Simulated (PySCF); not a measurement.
Work out the structure from these simulated measurements.

Elements present: C, H, S and Si. Monoisotopic mass: 145.9680 u.

| Item | Value |
| --- | --- |
| NMR, other nuclei | isotropic shieldings of nuclei other than C and H, by class: 408 (1 Si), 270 (1 S), 608 (1 S) ppm [GIAO PBE0/pcSseg-1] |
| Rotational structure | rotational constants A, B, C: 3.414, 1.057, 0.815 GHz [GFN2-xTB] |
| Polarisability | 110.3 au [wB97X-D/def2-SVPD] |
| 13C NMR | chemical shifts (computed TMS as zero) by class: 146.7 (1 C), 132.2 (1 C), 131.2 (1 C), 130.2 (1 C) ppm [GIAO PBE0/pcSseg-1] |
| UV, strongest line | among the 8 lowest singlet transitions: S2 at 5.01 eV (247 nm, f = 0.206) [TDDFT wB97X-D/def2-SVPD] |
| 1H NMR | chemical shifts (computed TMS as zero) by class: 7.16 (1 H), 7.08 (1 H), 6.91 (1 H), 4.85 (3 H) ppm [GIAO PBE0/pcSseg-1] |
| UV, first state | lowest singlet excitation: 4.79 eV (259 nm, f = 0.002) [TDDFT wB97X-D/def2-SVPD] |
| Dipole | 1.01 D [wB97X-D/def2-SVPD] |

Electronic properties: PySCF, gas phase, density fitting. Levels stand in brackets. Isolated species at its GFN2-xTB geometry (one conformer only). Each NMR value is the plain mean over a class of atoms that symmetry, rotation or inversion makes alike.

Problem. Which formula fits the mass and the elements?

Solution. C4H6S2Si (calculated 145.9680). No other formula that holds each of these elements comes within 0.0003 u with a fitting electron parity and a possible valence count.

Problem. What is the compound? Reason from the data.

Solution. Numbering: `[SiH3:1][S:2][c:3]1[cH:4][cH:5][cH:6][s:7]1`. Its formula, C4H6S2Si, gives 3 degrees of unsaturation: 1 ring and 2 π bonds in the structure found (Kekulé form). 4 carbons fall into 4 classes; from least to most shielded: substituted aromatic carbon [C3] (146.7 ppm), aromatic CH carbon [C5] (132.2 ppm), aromatic CH next to a ring sulfur [C6] (131.2 ppm), aromatic CH carbon [C4] (130.2 ppm). Hydrogen classes from least to most shielded: 1 H on an aromatic CH carbon, C5 (7.16 ppm), 1 H on an aromatic CH carbon, C4 (7.08 ppm), 1 H on an aromatic CH next to a ring sulfur, C6 (6.91 ppm), 3 H on an SiH3 silicon, Si1 (4.85 ppm). The other shieldings belong to: 408 ppm, SiH3 silicon [Si1]; 270 ppm, thiophene-type sulfur [S7]; 608 ppm, sulfur bonded to C and Si [S2]. By its constants the optimised geometry is an asymmetric top. Structure: `[SiH3]Sc1cccs1`. Computed isomers that give other values at the same levels: `[SiH3]Sc1ccsc1` (13C chemical shifts (computed TMS as zero) by class: 136.7 (1 C), 134.6 (1 C), 133.6 (1 C), 122.8 (1 C) ppm); `C#C[C@@H]1CS[SiH2]S1` (13C chemical shifts (computed TMS as zero) by class: 86.1 (1 C), 84.7 (1 C), 47.7 (1 C), 45.5 (1 C) ppm). The assignments are read from this structure; whether some other isomer fits the data as well wasn't checked.

Shape of the structure used: `[SiH3:1][S:2][c:3]1[cH:4][cH:5][cH:6][s:7]1`: Si1–S2–C3–C4 -176°.

Wall times with 13 atoms in the input: PBE0/pcSseg-1 NMR shielding (3 runs), 19 to 22 s each; TDDFT wB97X-D/def2-SVPD, 40 s. They ran on one thread of Arm Neoverse V2 (where recorded). Each time covers all that its run computed. Some hosts were shared with other jobs, which can slow a run.
